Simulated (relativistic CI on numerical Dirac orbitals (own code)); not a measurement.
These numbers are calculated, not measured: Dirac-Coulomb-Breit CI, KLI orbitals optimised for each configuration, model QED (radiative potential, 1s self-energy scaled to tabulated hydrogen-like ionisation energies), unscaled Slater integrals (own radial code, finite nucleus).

The strongest absorption lines from the ground level of an ion, among the configurations computed and to levels below about 574 eV (vacuum wavelength in Å, gf): 31.991 (0.091), 32.057 (0.00014), 32.538 (0.85), 33.051 (0.016), 40.727 (0.00074), 91.298 (1.9), 197.50 (0.25).

Problem. Which ion is it?
A. At XXIV
B. Bk XXXVI
C. Ra XXVII
D. Pa XXX

Solution. D. Pa XXX has 62 electrons and the ground level 4f14 5s2 1S_0; the strongest line goes to 4f14 5s 5p 1P°_1. The pattern of lines fixes the number of electrons, and along that sequence the line energies rise steadily with the charge (about as its square where n changes within one kind of shell, about linearly where n is kept but much faster in heavy ions where fine structure, which grows about as Z⁴, sets the gap, and irregularly where shells cross), which fixes Z. Configurations outside the model, such as inner-shell arrays, can give stronger lines. At this charge energies of transitions that change n are usually good to better than 1 %, and those within a shell (Δn = 0) to a few per cent.

LS names give the leading component of a level, which can be under half, so a name can repeat, a term be missing and a line seem to break the LS rules.

Timing: the calculation behind this took 2 s (wall time) on one thread of Intel Xeon 6975P-C (Granite Rapids). The host was shared, so the time is rough.
